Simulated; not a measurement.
The same redistribution along the group Mg, Zn, Cd.

Calculated with an electronic-structure code (gas phase, PBE0-D4/def2-TZVP geometries, no zero-point term in ΔE). CCSD(T)/CBS is the MP2 limit (def2-TZVPP, def2-QZVPP) plus CCSD(T) − MP2 in def2-TZVPP, frozen cores. Functionals use def2-TZVPP. def2 core potentials past Kr. For Cd, Mg outer-core shells are correlated without core-valence functions, which leaves a few kJ/mol of doubt a bond. Scalar relativity is left out up to krypton. Each species was taken in one conformer, which may not be the lowest.

```json
{"reaction": "`C[O][Mg][Cl]` + `B[SiH2]CS` → `[SH][Mg][Cl]` + `B[SiH2]COC`", "CCSD(T)/CBS(def2) (kJ/mol)": "24"}
{"reaction": "`C[O][Zn][Cl]` + `B[SiH2]CS` → `[SH][Zn][Cl]` + `B[SiH2]COC`", "CCSD(T)/CBS(def2) (kJ/mol)": "?"}
{"reaction": "`C[O][Cd][Cl]` + `B[SiH2]CS` → `[SH][Cd][Cl]` + `B[SiH2]COC`", "CCSD(T)/CBS(def2) (kJ/mol)": "-63"}
```

**Question.** Fill in the missing values. (Best estimate.)

**Answer.** Computed: `C[O][Zn][Cl]` + `B[SiH2]CS` → `[SH][Zn][Cl]` + `B[SiH2]COC`: -33.4 kJ/mol.

Largest T1 diagnostic: 0.016, for `C[O][Cd][Cl]`.

Wall-clock times of runs on species here (4 to 14 atoms): PBE0-D4/def2-TZVPP single point (8 runs), 0.75 to 6 s each; CCSD(T)/def2-TZVPP single point (6 runs), 4.1 s to 10 min each. They ran on 2 to 4 threads of various AMD EPYC, Arm Neoverse and Intel Xeon processors (where recorded). Some hosts were shared, so the times are rough. The program was a development build.
